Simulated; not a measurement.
The numbers below are computed, except where a source is named.
Problem. Spin polarisation of the 5f12 shell in the fermium ion Fm2+. Start: [Rn] 5f(up 6, down 6); electrons of 5f are moved from spin down to spin up, other shells keep equal spins. Level of theory: non-relativistic Kohn-Sham, SCAN, spin-polarised, spherical densities, point nucleus; meta-GGA in the generalised Kohn-Sham scheme (a radial shooting solver on a logarithmic mesh with Libxc functionals). Estimate the energy gained and the exchange splitting at a moment of 2 Bohr magnetons.

Solution. At moment 2 the spin-polarisation energy is -0.687 eV and the 5f exchange splitting 1.450 eV, that is 0.725 eV per Bohr magneton; E = -I m^2/4 would give I = 0.687 eV.

Run times: two timed runs behind this took 0.21 s of wall time each, on one thread (processor not recorded).
